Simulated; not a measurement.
Starting geometry of a relaxation: GeH2F2, start shape: square planar, trans F/H, F/H.

```xyz
5

Ge     0.0520     0.0520     0.0000
H      1.5632     0.0520     0.0000
H      0.0520     1.5632     0.0000
F     -1.7194     0.0520     0.0000
F      0.0520    -1.7194     0.0000
```
Charge 0, spin multiplicity 1.

Task: Does this structure survive relaxation with PBE-D3(BJ)/def2-TZVP, restricted, and what comes out?

Result: After 6 energy evaluations the energy has fallen by 5.47 kcal/mol and the intended bonds are there, in a shape that is four-coordinate with largest angles of 172° and 172°, trans F/H, F/H. The end point (C2v): first-order saddle, 686i cm⁻¹. The lowest imaginary mode moves mainly H2, H3. The symmetry of the start probably held the run here.
Displaced along the imaginary mode, the structure relaxes by a further 52.7 kcal/mol and now the bonds are those of the previous point, in a shape that is tetrahedral (now against before: Ge–H 1.54 against 1.59 Å; sorted bond angles differing by up to 64°). The end point (C2v): minimum.

Final distances Ge1–H2 1.539 Å, Ge1–H3 1.539 Å, Ge1–F4 1.748 Å, Ge1–F5 1.748 Å; angles at Ge1 105, 108, 108, 108, 108, 120°.

Bonds are judged by distance (1.2 times the sum of covalent radii, 1.32 for bridging hydrogen, 1.5 where pieces are held stiffly; atoms across a flat four-ring of two O, N, S or halogen bridges, and doubly bridged s-block atoms, are not joined).
